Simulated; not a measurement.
`C[CH2][In]([OH])[OH]`, charge 0, multiplicity 1.

Question: Give a relaxed structure at PBE0-D4/def2-TZVP (the Gaussian-basis code of the program). (Best estimate.)

Answer: Computed: 
Z-matrix (Å, degrees):
```
C
C 1 1.524
H 1 1.092 2 112.1
H 1 1.095 2 110.6 3 -119.5
H 1 1.092 2 112.1 3 121.0
In 2 2.139 1 113.6 3 -60.6
H 2 1.092 1 111.1 3 179.2
H 2 1.092 1 111.1 3 59.6
O 6 1.994 2 124.1 1 91.0
O 6 1.994 2 124.0 1 -87.8
H 9 0.960 6 113.7 2 -178.8
H 10 0.960 6 113.7 2 178.7
```
Point group Cs.
This is one stationary point; other conformers may exist.

Wall-clock time of a run on this molecule: PBE0-D4/def2-TZVP vibrational analysis, 3.6 min. It ran on 4 threads of Arm Neoverse V1. Shared host; development build.
